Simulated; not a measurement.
Program: an electronic-structure code. Geometries: PBE0-D4/def2-TZVP. ΔE: electronic, gas phase. CCSD(T)/CBS adds triple-zeta CCSD(T) − MP2 to the extrapolated MP2 energy (def2 sets, frozen cores). One conformer a species, not always the lowest.

Consider the redistribution: `C[SiH2]C(F)Cl` + `[AlH2][B]([SiH3])[SiH3]` → `C[SiH2][B]([AlH2])[SiH3]` + `FC([SiH3])Cl`.

```tsv
species	CCSD/def2-TZVPP energy (Eh)
`C[SiH2]C(F)Cl`	-928.16041
`[AlH2][B]([SiH3])[SiH3]`	-849.60181
`C[SiH2][B]([AlH2])[SiH3]`	-888.84828
`FC([SiH3])Cl`	-888.91002
```

(1) Work out ΔE.

Largest T1 diagnostic among the species: 0.015.

Answers

(1) ΔE = (-888.84828) + (-888.91002) − (-928.16041) − (-849.60181) = 0.00392 Eh = +0.11 eV. CCSD(T)/CBS gives +0.10 eV.

Wall-clock times of runs on species here: CCSD(T)/def2-TZVPP single point (4 runs), 62 s to 19 min each. They ran on 2 to 4 threads of various AMD EPYC and Arm Neoverse processors. Shared hosts; development build.
